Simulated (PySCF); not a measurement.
Isomers of C8H9N, one GFN2-xTB conformer each. Single-point energies are computed at PBE0/pcSseg-1 (PySCF, gas phase, no added dispersion term), electronic only.

**Question.** Rank them by PBE0/pcSseg-1 energy, lowest first (kcal/mol).
A. `[CH3:1][C@@H:2]1[C:3]([C:4]#[N:5])=[C:6]1[CH:7]1[CH2:8][CH2:9]1` with C3–C6–C7–C8 34°
B. `[CH3:1]/[N:2]=[CH:3]\[C:4]1=[CH:5][C@@H:6]2[CH:7]=[CH:8][C@H:9]12` with N2–C3–C4–C5 -4°
C. `[CH2:1]=[CH:2][c:3]1[cH:4][cH:5][n:6][c:7]([CH3:8])[cH:9]1` with C1–C2–C3–C4 7°
D. `[CH3:1]/[CH:2]=[CH:3]/[c:4]1[cH:5][cH:6][n:7][cH:8][cH:9]1` with C2–C3–C4–C5 179°
E. `[CH3:1]/[N:2]=[CH:3]/[c:4]1[cH:5][cH:6][cH:7][cH:8][cH:9]1` with N2–C3–C4–C5 1°
F. `[CH2:1]=[C:2]1[CH2:3][C@@H:4]1[n:5]1[cH:6][cH:7][cH:8][cH:9]1` with C3–C4–N5–C6 -126°
G. `[CH3:1]/[CH:2]=[N:3]\[c:4]1[cH:5][cH:6][cH:7][cH:8][cH:9]1` with C2–N3–C4–C5 -76°
H. `C=C(C)C#C[C@H](C)C#N`
I. `[CH2:1]=[CH:2][c:3]1[cH:4][cH:5][cH:6][cH:7][c:8]1[NH2:9]` with C1–C2–C3–C4 32° (2-vinylaniline)
J. `[CH2:1]=[N:2][c:3]1[cH:4][cH:5][cH:6][c:7]([CH3:8])[cH:9]1` with C1–N2–C3–C4 -47°

**Answer.** E (0.0), I (0.1), C (2.0), G (2.1), D (2.4), J (4.4), F (42.9), H (56.8), A (68.1), B (82.5).

As drawn, the lowest has an aromatic ring, which the highest lacks; the highest has a four-membered ring and a C=C bond outside aromatic rings, which the lowest lacks. Neighbours under 2.5 kcal/mol apart (C/N=C/c1ccccc1 and C=Cc1ccccc1N; C=Cc1ccccc1N and C=Cc1ccnc(C)c1; C=Cc1ccnc(C)c1 and C/C=N\c1ccccc1; C/C=N\c1ccccc1 and C/C=C/c1ccncc1; others) can change places with a better method, another conformer or zero-point energy. GFN2-xTB itself gives, in the same order: 2.5, 7.9, 2.4, 0.0, 2.9, 3.1, 23.1, 58.3, 65.6, 64.8. GFN2-xTB puts C/C=N\c1ccccc1 lowest instead; measured from each level's own lowest isomer, the values differ by up to 19.8 kcal/mol (C=C1C[C@@H]1n1cccc1: 23.1 against 42.9).

**Question.** Which frontier levels, dipoles and rotational constants go with these structures?

**Answer.** 
```tsv
SMILES	HOMO (eV, PBE0/pcSseg-1)	LUMO (eV)	dipole (D)	A, B, C (MHz)
C/N=C/c1ccccc1	-6.96	-1.23	1.11	5125, 921.9, 785.2
C=Cc1ccccc1N	-5.85	-0.77	1.71	2618, 1563, 990.7
C=Cc1ccnc(C)c1	-7.22	-1.45	2.14	3793, 1143, 883.8
C/C=N\c1ccccc1	-6.21	-0.45	2.23	3763, 1113, 997.1
C/C=C/c1ccncc1	-6.96	-1.38	3.27	5340, 874.2, 754.8
C=Nc1cccc(C)c1	-6.52	-1.04	1.22	3486, 1199, 912.2
C=C1C[C@@H]1n1cccc1	-6.03	-0.31	2.14	4035, 1176, 974.0
C=C(C)C#C[C@H](C)C#N	-7.13	-0.88	3.67	3098, 779.6, 647.7
C[C@@H]1C(C#N)=C1C1CC1	-7.06	-1.45	5.15	1993, 1280, 867.2
C/N=C\C1=C[C@@H]2C=C[C@H]12	-6.84	-1.50	2.32	4434, 1075, 964.4
```

**Question.** As an exercise, what shares would exp(−E/RT) give at 500 K from these electronic energies alone (no entropy, no degeneracies)?

**Answer.** RT = 0.994 kcal/mol: C/N=C/c1ccccc1 44.6 %, C=Cc1ccccc1N 39.3 %, C=Cc1ccnc(C)c1 6.3 %, C/C=N\c1ccccc1 5.4 %, C/C=C/c1ccncc1 3.9 %, C=Nc1cccc(C)c1 0.6 %, C=C1C[C@@H]1n1cccc1 under 0.1 %, C=C(C)C#C[C@H](C)C#N under 0.1 %, C[C@@H]1C(C#N)=C1C1CC1 under 0.1 %, C/N=C\C1=C[C@@H]2C=C[C@H]12 under 0.1 %.

Cost: 10 timed runs behind this (PBE0/pcSseg-1 NMR shielding; inputs of 18 atoms) took 23 s to 2.6 min of wall time each (median 44 s), on one thread of various Arm Neoverse and Intel Xeon processors (where recorded). Some hosts were shared with other jobs, which can slow a run.
